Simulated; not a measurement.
Input:

Input:
```yaml
crystal:
  periodic: [false, false, false]
  atoms:
    - {symbol: Zr, position_ang: [-0.00000000, -0.00000000, -0.34298148]}
    - {symbol: F, position_ang: [0.00000000, 0.00000000, 1.52436215]}
basis:
  gaussian:
    orbitals: def2-TZVP
hamiltonian:
  xc: {name: PBE0}
magnetization: {spin_polarized: true, initial_magnetization: 1}
relax: {f_tol: 0.003, max_steps: 100}
```

### Question
Which total energy does the run end on?

### Answer
-146.79180 Eh (PBE0/def2-TZVP). The basis has 71 functions.

The spin state was set by rule; other spins were not relaxed.

The determinant is spin-contaminated: <S^2> is 1.20 against 0.75 for a pure state.
